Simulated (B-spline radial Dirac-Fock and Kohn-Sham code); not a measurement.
# Satellites and hypersatellites of the K lines of Bk³⁺

System: the Bk³⁺ ion, configuration 1s2 2s2 2p6 3s2 3p6 3d10 4s2 4p6 4d10 4f14 5s2 5p6 5d10 5f8 6s2 6p6, inside a Watson sphere of charge -3 and radius 1.8 Å (a model of the Madelung potential; inside it an electron's potential energy is raised by 24.0 eV).

Level of theory: relaxed Dirac-Fock hole states (ΔSCF) with Breit and QED corrections and a finite nucleus; a radial finite-basis atomic code. Each two-hole energy is an average over J within one jj subconfiguration, not an observable level; in light atoms, where LS coupling holds, the j-resolved values are not observed lines, and for a K spectator the Kα1 hypersatellite is nearly forbidden. Correlation and solid-state effects are left out.

Lines without a spectator: Kα2 (K-L2) 107178.7 eV, Kα1 (K-L3) 112114.7 eV, Kβ3 (K-M2) 125401.4 eV, Kβ1 (K-M3) 126563.9 eV. Shifts in eV with one spectator hole (a dash: not computed, or left out as unreliable):

```
spectator hole      Kα2      Kα1      Kβ3      Kβ1
        K (1s)  +1545.6  +1766.3  +2034.0  +2087.4
    L2 (2p1/2)   +225.6   +336.0        –   +562.1
    L3 (2p3/2)   +115.2   +146.9   +326.9        –
    M2 (3p1/2)        –    +59.2    +96.8   +116.6
    M3 (3p3/2)   +20.22        –    +63.2    +67.6
    M4 (3d3/2)    +5.47    +3.70        –        –
    M5 (3d5/2)    -1.06    +5.24        –        –
```
